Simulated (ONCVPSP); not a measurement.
# What one change does to a pseudopotential (Pu, ONCV)

```json
{"Element": "plutonium (Pu)", "Generator": "ONCVPSP 4.0.1", "Type": "optimised norm-conserving Vanderbilt (ONCV)", "Functional": "BLYP", "Relativity": "scalar-relativistic", "Frozen core": "[Xe] 4f14 5d10", "Valence charge": "16", "Reference configuration": "5f5.5 6s2 6p6 6d0.5 7s2", "Partial waves": "6s+7s: rc 2.70 bohr, ncon 4, nbas 9, qcut 4.6 1/bohr, 2 projectors; 6p: rc 2.80 bohr, ncon 4, nbas 7, qcut 3.9 1/bohr, 2 projectors, debl 0.6 Ha; 6d: rc 3.25 bohr, ncon 4, nbas 9, qcut 3.8 1/bohr, 2 projectors, debl 0.8 Ha; 5f: rc 1.65 bohr, ncon 4, nbas 8, qcut 10.2 1/bohr, 2 projectors, debl 3.3 Ha", "Local potential": "polynomial inside 1.60 bohr (lpopt 5, dvloc0 6 Ha)", "Core correction": "none"}
```

In the p channel the program set the typed energies aside and used -0.857, 0.250 Ha.

Change: d: rc 4.18.

Cutoffs: the cutoffs (Ha) at which the residual kinetic energy of the hardest occupied pseudo-wave falls to 1 and 0.1 mHa per electron; they do not see the model core or the augmentation charge, which bear on the density cutoff. Errors are all-electron minus pseudo energies relative to the spin-unpolarised reference configuration.

Task: What does the change do?

Result: The potential gets neither clearly harder nor softer (42 Ha and 46 Ha → 42 Ha and 46 Ha); of the 4 tests that both files solve, the error grows in 3 and shrinks in 1 by more than 15 % and 0.3 meV (median size 14.7 → 15.9 meV); neither file shows a bound ghost.

```tsv
quantity	base	changed
cutoff, loose	42 Ha	42 Ha
cutoff, tight	46 Ha	46 Ha
loose cutoff by channel	s 6.1 Ha, p 5.3 Ha, d 4.8 Ha, f 42 Ha	s 6.1 Ha, p 5.3 Ha, d 4.3 Ha, f 42 Ha
bound ghosts	none	none
GHOST(+) flags under 300 eV	none	none
error for 5f6 6s2 6p6 6d0 7s2, meV [ΔE -0.57 eV]	-18	-23
error for 5f6 6s2 6p6 6d0 7s1, meV [ΔE 5.72 eV]	-14	-19
error for 5f6 6s2 6p6 6d0 7s0, meV [ΔE 17.56 eV]	-11	-13
error for 5f7 6s2 6p6 6d0 7s0, meV [ΔE 8.02 eV]	+15	-1.0
s: phases at 2.75 bohr within 0.05 rad from the reference energy up to (Ha; the scan ends near 5)	2.4	2.4
p: phases at 2.85 bohr within 0.05 rad from the reference energy up to (Ha; the scan ends near 5)	3.3	3.3
f: phases at 1.67 bohr within 0.05 rad from the reference energy up to (Ha; the scan ends near 5)	to the end of the scan	to the end of the scan
```

The phases are scanned on a grid, which can step over a narrow ghost, so a range of agreement may be shorter than given.

Time and hardware: two timed runs behind this took 6 s of wall time each, on one thread (processor not recorded).
